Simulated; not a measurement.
The numbers below are computed, except where a source is named.
No, configuration [Rn] 5f14 7s2. Level of theory: scalar-relativistic Kohn-Sham, LDA (Slater exchange, Perdew-Wang correlation), spin-polarised, spherical densities, point nucleus; hard spherical wall at 15 bohr (a radial shooting solver on a logarithmic mesh with Libxc functionals).

Unscreened Slater integrals over Kohn-Sham orbitals (cm^-1). They are taken over the spin-up orbitals. Empty in this configuration: 7p.

integral    value
F0(7s,7s)   53516
F0(7s,5f)   68814
G3(7s,5f)  3179.2
F0(7s,6p)   66818
G1(7s,6p)  6694.4
F0(7s,6s)   68291
G0(7s,6s)  2115.7
F0(7s,7p)   39469
G1(7s,7p)   18730
F0(5f,5f)  190570
F2(5f,5f)   92984
F4(5f,5f)   60394
F6(5f,5f)   44261
F0(5f,6p)  144850
F2(5f,6p)   61063
G2(5f,6p)   38744
G4(5f,6p)   28448
F0(5f,6s)  173250
G3(5f,6s)   52347
F0(5f,7p)   43722
F2(5f,7p)  4401.0
G2(5f,7p)  1047.5
G4(5f,7p)  904.56
F0(6p,6p)  126360
F2(6p,6p)   68480
F0(6p,6s)  140810
G1(6p,6s)   83330
F0(6p,7p)   43069
F2(6p,7p)  6914.9
G0(6p,7p)  1082.3
G2(6p,7p)  1428.5
F0(6s,6s)  164080
F0(6s,7p)   43556
G1(6s,7p)  1919.4
F0(7p,7p)   33454
F2(7p,7p)   17889

Time and hardware: the run behind this took 0.44 s (wall time) on one thread (processor not recorded).
